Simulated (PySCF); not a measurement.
**Trend along the sixth-period p block: MP molecules**

PBE0 with double-zeta basis sets in PySCF, for the lowest determinant that a PBE0 search found; no spin–orbit coupling. De refers to high-spin ground-configuration atoms. A positive dipole means M(−)P(+).

```csv
M,basis,state (unpaired electrons),Re (Å),ωe (cm⁻¹),De (eV),μ (D)
Tl,def2-SVP,triplet (π ↑↑),2.736,236,1.81,-2.66
Pb,def2-SVP,doublet (π ↑),2.432,367,2.45,-2.70
At,def2-SVP,triplet (π ↑↑),2.498,339,2.19,-0.38
```

The shortest bond is that of PPb (2.432 Å), the longest that of TlP (2.736 Å). PPb is bound most strongly (2.45 eV) and TlP least (1.81 eV).

The state changes along the series, so neighbouring rows are not always alike in their bonding.

These are scalar-relativistic numbers at best; spin–orbit coupling would shift them, the dissociation energy most. States were picked by a PBE0 search and need not be the measured ground states.
